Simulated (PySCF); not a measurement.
Substituent chemical shifts

Parent skeleton `[CH3:1][O:2][C:3]1=[CH:4][CH2:5][SiH2:6][CH2:7]1`; one hydrogen on atom 5 is replaced by X. Hydrogens on one atom are averaged.

[PySCF 2.14: shielding tensors at PBE0/pcSseg-1 (GIAO); geometry: GFN2-xTB; isolated molecule; averaged over atoms made equivalent by symmetry, fast rotation or ring inversion; one computed conformer; relativity neglected]

References, each an isolated molecule treated in the same way: 13C and 29Si and 1H vs TMS; 17O vs H2O.

**Question.** Give δ (ppm) for X = isopropenyl, C(S)CH3, cPr, Cl, OC2H5, CH2NH2, CH2Cl, CHF2, CN.

**Answer.** 
```csv
X,SMILES,C1,O2,C3,C4,C5,Si6,C7,H(C1),H(C4)
isopropenyl,C=C(C)[C@@H]1C=C(OC)C[SiH2]1,56.9,120.1,169.4,105.0,40.8,-30.0,18.6,3.75,4.36
C(S)CH3,COC1=C[C@@H](C(C)=S)[SiH2]C1,57.1,122.8,172.1,102.2,63.9,-19.4,18.7,3.81,4.61
cPr,COC1=C[C@H](C2CC2)[SiH2]C1,56.9,117.6,167.3,105.2,37.5,-34.0,17.7,3.74,4.70
Cl,COC1=C[C@@H](Cl)[SiH2]C1,57.1,128.2,173.0,104.9,51.6,-23.1,16.9,3.79,4.86
OC2H5,CCO[C@H]1C=C(OC)C[SiH2]1,57.2,122.0,169.6,105.2,79.5,-36.7,16.9,3.78,4.89
CH2NH2,COC1=C[C@@H](CN)[SiH2]C1,57.0,119.2,167.9,103.4,34.9,-33.5,17.4,3.71,4.42
CH2Cl,COC1=C[C@@H](CCl)[SiH2]C1,57.0,122.7,171.8,101.6,34.7,-36.1,19.1,3.77,4.34
CHF2,COC1=C[C@@H](C(F)F)[SiH2]C1,57.3,124.6,171.4,96.9,38.6,-38.1,18.2,3.78,4.53
CN,COC1=C[C@H](C#N)[SiH2]C1,57.3,124.9,171.1,97.3,14.4,-26.1,18.6,3.80,4.48
```

**Question.** Which position responds most, and to which substituents?

**Answer.** C5: from 14.4 ppm with CN to 79.5 ppm with OC2H5.

Experimental scales use liquid or dissolved standards, which lie at an offset from isolated H2O (liquid H2O: subtract about 36 ppm).

Timing: 9 timed runs behind this (PBE0/pcSseg-1 NMR shielding; inputs of 17 to 24 atoms) took 67 s to 2.4 min of wall time each (median 1.9 min), on one thread of Arm Neoverse N1. The hosts were shared with other jobs, which can slow a run.
